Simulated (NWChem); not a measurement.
C₂H₆BF₃O; SMILES of its parts COC.FB(F)F

```xyz
13

B      0.0200     0.8428     0.0000
F      1.3774     0.8472     0.0000
F     -0.5586     1.2614     1.1479
F     -0.5586     1.2614    -1.1479
C     -0.0074    -1.5037     1.1981
O     -0.3448    -0.8128     0.0000
C     -0.0074    -1.5037    -1.1981
H      1.0814    -1.6582     1.2570
H     -0.3441    -0.8724     2.0267
H     -0.5348    -2.4681     1.2143
H     -0.5348    -2.4681    -1.2143
H      1.0814    -1.6582    -1.2570
H     -0.3441    -0.8724    -2.0267
```
Atoms are numbered in this order, from 1.

Computed with NWChem. Medium grid unless said otherwise, to which SCAN and Minnesota functionals are sensitive. The geometry was optimised at PBE0/def2-SVP. Total energies of different functionals are on different scales.

| level | energy (Ha) | highest occupied level (eV) | orbital gap (eV) | dipole (D) |
|---|---|---|---|---|
| B3LYP/def2-SVP | -479.2479 | -9.20 | 10.12 | 5.35 |
| PBE/def2-SVP | -478.7218 | -7.71 | 8.04 | 5.19 |
| KT2/def2-SVP | -485.9479 | -7.88 | 8.10 | 5.20 |
| MN15-L/def2-SVP | -478.7523 | -8.49 | 9.35 | 5.32 |
| r2SCAN/def2-SVP | -479.0115 | -8.16 | 9.03 | 5.35 |
| TPSSh/def2-SVP | -479.2442 | -8.57 | 9.57 | 5.34 |
| Hartree-Fock/def2-SVP | -476.9093 | -13.83 | 18.08 | 5.72 |
| LC-BLYP (range parameter 0.33 per bohr)/def2-SVP | -478.3566 | … | … | 5.38 |
| PBE0/def2-SVP | -478.7484 | -9.50 | 10.75 | 5.40 |

Complete the blanks.


- LC-BLYP (range parameter 0.33 per bohr)/def2-SVP, highest occupied level (eV): -11.70
- LC-BLYP (range parameter 0.33 per bohr)/def2-SVP, orbital gap (eV): 14.64
